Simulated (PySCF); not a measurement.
Values are calculated unless marked as measured or tabulated.
CH7BGeNO4

CH7BGeNO4 is a small molecule (built as: Ge site whose three back bonds go to OB(OH)2, NH2, OCH3), neutral, doublet. The structure, one conformer, was relaxed in the gas phase by PBE0-D3(BJ)/def2-SVP. No frequency run checks that it is a minimum.

SMILES: C[O][Ge]([NH2])[O]B(O)O

```tsv
atom	x (Å)	y (Å)	z (Å)
Ge1	0.048	1.245	-0.043
O2	0.562	0.010	-1.260
B3	-0.113	-1.136	-1.539
O4	0.391	-2.051	-2.421
O5	-1.316	-1.396	-0.935
N6	1.446	2.423	-0.154
O7	0.204	0.574	1.603
C8	-0.765	-0.237	2.214
H9	1.246	-1.765	-2.756
H10	-1.674	-2.244	-1.212
H11	1.353	3.258	0.419
H12	1.674	2.693	-1.109
H13	-1.595	0.358	2.638
H14	-1.192	-0.983	1.522
H15	-0.282	-0.775	3.046
```

EPR values by unrestricted B3LYP, IGLO-III on B C N O, def2-TZVP-core on Ge, pcH-1 on H (-core: s and p functions uncontracted, three tight s functions added).

**Question.** Predict g and the largest hyperfine couplings. Where does the spin sit?

**Answer.** g = 1.9954, 2.0004, 2.0028. The spin sits on Ge1 (62 %, bonded to 1 N + 2 O) by Mulliken populations.
```
atom  isotope  isotropic (MHz)  dipolar, principal values (MHz)
 Ge1     73Ge           -366.0                -41.4, 20.0, 21.4
  O7      17O            -27.0                -49.7, 24.5, 25.2
  O2      17O            -33.3                -31.5, 15.6, 15.9
  N6      14N              9.4               -10.9, -10.9, 21.8
 H12       1H            -14.9                -13.5, -3.0, 16.4
 H11       1H            -14.6                -13.4, -3.4, 16.8
```

**Question.** How do the isotropic couplings move with BHandHLYP?

**Answer.** Ge1 -366.0 to -394.7 MHz, O7 -27.0 to -33.0 MHz, O2 -33.3 to -37.5 MHz, N6 9.4 to 11.9 MHz.

Hyperfine couplings lack scalar relativity, which matters from Cu on.

The 2 runs behind this took 13 min in all, one thread each of Intel Xeon Platinum 8259CL on a shared host, launched as `OMP_NUM_THREADS=1 python cluster_run.py task.json out`.
